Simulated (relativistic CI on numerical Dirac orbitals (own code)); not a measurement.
Inner-shell lines of Rg LXXX

Computed by Dirac-Coulomb-Breit CI, separate exchange-only KLI orbitals for each configuration, model QED (radiative potential, 1s self-energy scaled to tabulated hydrogen-like ionisation energies up to Z = 110 and extrapolated), valence Slater integrals scaled by 0.9 (own radial code, finite nucleus).

CI space (outside the closed core 1s2 2s2 3s2 3p6 3d10): 2p⁶4s²4p², 2p⁵4s²4p²4d, 2p⁵4s²4p²5s, 2p⁵4s²4p²5d, 2p⁵4s4p³5s, 2p⁶4s4p³. Levels of other configurations are missing.

The table holds the strongest lines. The upper levels have an inner-shell vacancy. Auger decay, open to those above the ionisation limit, is not computed, and radiative decays to configurations outside the model are missing too. Absolute energies can be off by a few tenths of a per cent, and at this charge the scaling can make term splittings too narrow, so close lines can change order. LS names give the leading component, which can be well under half, for lower levels too. Brackets number the levels in order of energy.

| E (eV) | Upper | Lower | A (s⁻¹) | gA (s⁻¹) |
| --- | --- | --- | --- | --- |
| 26254.0 | 2p⁵4s²4p²4d ³D°1 [23] | 2p⁶4s²4p² ³P0 [1] | 3.72e+15 | 1.12e+16 |
| 26256.9 | 2p⁵4s²4p²4d ³D°2 [61] | 2p⁶4s²4p² ³P1 [2] | 2.59e+15 | 1.29e+16 |
| 26257.1 | 2p⁵4s²4p²4d ¹F°3 [66] | 2p⁶4s²4p² ¹D2 [3] | 2.39e+15 | 1.67e+16 |
| 26261.8 | 2p⁵4s²4p²4d ³D°3 [106] | 2p⁶4s²4p² ³P2 [6] | 3.06e+15 | 2.14e+16 |
| 26268.3 | 2p⁵4s²4p²4d ¹F°3 [71] | 2p⁶4s²4p² ¹D2 [3] | 1.13e+15 | 7.94e+15 |
| 26270.4 | 2p⁵4s²4p²4d ³S°1 [68] | 2p⁶4s²4p² ³P1 [2] | 2.43e+15 | 7.30e+15 |
| 26270.7 | 2p⁵4s²4p²4d ¹D°2 [73] | 2p⁶4s²4p² ¹D2 [3] | 2.68e+15 | 1.34e+16 |
| 26271.5 | 2p⁵4s²4p²4d ³P°1 [75] | 2p⁶4s²4p² ¹D2 [3] | 2.53e+15 | 7.58e+15 |
| 26272.0 | 2p⁵4s²4p²4d ³P°2 [110] | 2p⁶4s²4p² ³P2 [6] | 1.84e+15 | 9.20e+15 |
| 26282.8 | 2p⁵4s²4p²4d ¹P°1 [115] | 2p⁶4s²4p² ³P2 [6] | 1.90e+15 | 5.69e+15 |
| 26289.5 | 2p⁵4s²4p²4d ³P°2 [116] | 2p⁶4s²4p² ³P2 [6] | 1.26e+15 | 6.31e+15 |
| 28546.6 | 2p⁵4s²4p²5d ³D°1 [127] | 2p⁶4s²4p² ³P0 [1] | 1.75e+15 | 5.24e+15 |
| 28560.3 | 2p⁵4s²4p²5d ³D°2 [192] | 2p⁶4s²4p² ³P1 [2] | 1.32e+15 | 6.61e+15 |
| 28560.6 | 2p⁵4s²4p²5d ³D°1 [194] | 2p⁶4s²4p² ³P1 [2] | 1.63e+15 | 4.89e+15 |
| 28562.4 | 2p⁵4s²4p²5d ¹F°3 [205] | 2p⁶4s²4p² ¹D2 [3] | 8.02e+14 | 5.62e+15 |
| 28572.8 | 2p⁵4s²4p²5d ³D°3 [287] | 2p⁶4s²4p² ³P2 [6] | 8.98e+14 | 6.29e+15 |
| 28574.9 | 2p⁵4s²4p²5d ³P°2 [288] | 2p⁶4s²4p² ³P2 [6] | 1.37e+15 | 6.86e+15 |
| 28576.1 | 2p⁵4s²4p²5d ³S°1 [289] | 2p⁶4s²4p² ³P2 [6] | 1.64e+15 | 4.93e+15 |
| 28594.7 | 2p⁵4s²4p²5d ³D°3 [296] | 2p⁶4s²4p² ³P2 [6] | 7.02e+14 | 4.91e+15 |
| 36279.5 | 2p⁵4s²4p²4d ³D°1 [313] | 2p⁶4s²4p² ³P0 [1] | 3.01e+15 | 9.02e+15 |
| 36284.5 | 2p⁵4s²4p²4d ³D°2 [322] | 2p⁶4s²4p² ¹D2 [3] | 1.26e+15 | 6.28e+15 |
| 36287.6 | 2p⁵4s²4p²4d ³D°1 [320] | 2p⁶4s²4p² ³P1 [2] | 2.69e+15 | 8.07e+15 |
| 36289.7 | 2p⁵4s²4p²4d ³G°3 [323] | 2p⁶4s²4p² ¹D2 [3] | 2.67e+15 | 1.87e+16 |
| 36291.1 | 2p⁵4s²4p²4d ³D°2 [322] | 2p⁶4s²4p² ³P1 [2] | 1.62e+15 | 8.12e+15 |
| 36303.7 | 2p⁵4s²4p²4d ³P°2 [324] | 2p⁶4s²4p² ¹D2 [3] | 1.46e+15 | 7.32e+15 |
| 36305.2 | 2p⁵4s²4p²4d ³P°1 [325] | 2p⁶4s²4p² ¹D2 [3] | 2.86e+15 | 8.58e+15 |
| 36310.3 | 2p⁵4s²4p²4d ³P°2 [324] | 2p⁶4s²4p² ³P1 [2] | 1.37e+15 | 6.84e+15 |
| 36311.0 | 2p⁵4s²4p²4d ³P°1 [353] | 2p⁶4s²4p² ³P2 [6] | 2.47e+15 | 7.42e+15 |
| 36312.3 | 2p⁵4s²4p²4d ³D°2 [354] | 2p⁶4s²4p² ³P2 [6] | 2.56e+15 | 1.28e+16 |
| 36315.2 | 2p⁵4s²4p²4d ³D°3 [355] | 2p⁶4s²4p² ³P2 [6] | 2.94e+15 | 2.06e+16 |
| 38683.1 | 2p⁵4s²4p²5d ³G°3 [397] | 2p⁶4s²4p² ¹D2 [3] | 8.03e+14 | 5.62e+15 |
| 38684.7 | 2p⁵4s²4p²5d ³F°2 [398] | 2p⁶4s²4p² ¹D2 [3] | 1.00e+15 | 5.02e+15 |
| 38688.1 | 2p⁵4s²4p²5d ³D°2 [396] | 2p⁶4s²4p² ³P1 [2] | 1.05e+15 | 5.25e+15 |
| 38707.1 | 2p⁵4s²4p²5d ³D°2 [454] | 2p⁶4s²4p² ³P2 [6] | 1.27e+15 | 6.33e+15 |
| 38707.9 | 2p⁵4s²4p²5d ³D°3 [455] | 2p⁶4s²4p² ³P2 [6] | 1.39e+15 | 9.75e+15 |

Time and hardware: the run behind this took 2.8 s of wall time on one thread (processor not recorded).
